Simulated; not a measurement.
`F[SiH2]CS` and `F[SiH2][CH2][GeH3]` differ in one atom or group.

PBE0-D4/def2-TZVP geometries, multiplicity 1. Each molecule was computed in one conformer, which needn't be the lowest.

Scalar relativity is left out up to krypton.

```json
{"property": "LUMO energy (B3LYP/def2-TZVPP) / eV", "`F[SiH2]CS`": "-0.21"}
{"property": "HOMO–LUMO gap (PBE0/def2-TZVPP) / eV", "`F[SiH2]CS`": "7.00"}
{"property": "HOMO energy (PBE0/def2-TZVPP) / eV", "`F[SiH2]CS`": "-6.97"}
{"property": "HOMO energy (PBE/def2-TZVPP) / eV", "`F[SiH2]CS`": "-5.74"}
{"property": "HOMO–LUMO gap (PBE/def2-TZVPP) / eV", "`F[SiH2]CS`": "4.87"}
{"property": "LUMO energy (PBE0/def2-TZVPP) / eV", "`F[SiH2]CS`": "0.03"}
```

Q: What does the change do to each property? (An estimate is asked.)

A: The calculation gave: 
| property | `F[SiH2][CH2][GeH3]` | shift |
| --- | --- | --- |
| LUMO energy (B3LYP/def2-TZVPP) / eV | -0.17 | 0.04 |
| HOMO–LUMO gap (PBE0/def2-TZVPP) / eV | 8.97 | 1.97 |
| HOMO energy (PBE0/def2-TZVPP) / eV | -8.91 | -1.94 |
| HOMO energy (PBE/def2-TZVPP) / eV | -7.60 | -1.86 |
| HOMO–LUMO gap (PBE/def2-TZVPP) / eV | 6.81 | 1.94 |
| LUMO energy (PBE0/def2-TZVPP) / eV | 0.06 | 0.03 |

The zero-point energy changes by 35.2 kJ/mol with +6 modes.

B3LYP here is the variant with VWN-RPA as its local correlation; programs differ in this.

Positive LUMOs are unbound, so they and the gaps depend on the basis.

Wall times of runs on species here (9 to 11 atoms): PBE0-D4/def2-TZVPP single point (2 runs), 2.7 to 3 s each; PBE0-D4/def2-TZVP relaxation (2 runs), 17 to 24 s each; PBE0-D4/def2-TZVP vibrational analysis (2 runs), 1.8 to 2.2 min each. They ran on 2 to 4 threads of AMD EPYC 7B13 (where recorded). Some hosts were shared, and the program was a development build.
